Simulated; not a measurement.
Input (CAM-B3LYP/def2-TZVPD):

Input:
```yaml
crystal:
  periodic: [false, false, false]
  atoms:
    - {symbol: Zn, position_ang: [0.00000000, 0.00000000, 0.00000000]}
    - {symbol: Br, position_ang: [-0.00000000, -0.00000000, -2.27035735]}
    - {symbol: Br, position_ang: [0.00000000, 0.00000000, 2.27035735]}
basis:
  gaussian:
    orbitals: def2-TZVPD
hamiltonian:
  xc: {name: CAM-B3LYP}
total_charge: 1
magnetization: {spin_polarized: true, initial_magnetization: 1}
output: {forces: true}
```

End of the output:

```
integrals: 0.16 GiB planned
1143 factors; integrals over basis functions are off by at most 1.0e-3 eV
integrals: 0.24 GiB planned
245 factors; integrals over basis functions are off by at most 9.3e-5 eV
mean field: 2.08 GiB planned
mean field evaluation 1: about -188512.3816 eV, gradient 2.7e1 eV
mean field evaluation 2: about -188510.8310 eV, gradient 4.9e1 eV
mean field evaluation 4: about -188514.7130 eV, gradient 1.4e0 eV
mean field evaluation 8: about -188514.7915 eV, gradient 4.5e-2 eV
mean field evaluation 16: about -188514.7915 eV, gradient 2.1e-5 eV
mean field evaluation 32: about -188514.7915 eV, gradient 2.1e-5 eV
mean field -188514.79152439 eV, -6927.7908086062 hartree, gradient 2.1e-5 eV, S^2 0.761574; 3 other end points of the search recorded, 0 dependent functions left out
the calculation of the forces begins
reference -188514.79164254 eV, -6927.7908129482 hartree; 50, 49 occupied and 115, 116 virtual orbitals, 1143 factors
Total energy: -188514.79164254 eV, -6927.7908129482 hartree
Atom 0 at     0.000000     0.000000     0.000000 Å, force     0.000000     0.000000     0.000000 eV/Å
Atom 1 at    -0.000000    -0.000000    -2.270357 Å, force    -0.000000    -0.000000     0.375929 eV/Å
Atom 2 at     0.000000     0.000000     2.270357 Å, force     0.000000    -0.000000    -0.375929 eV/Å
Dipole moment:    -0.000000     0.000000    -0.000000 e Å
```
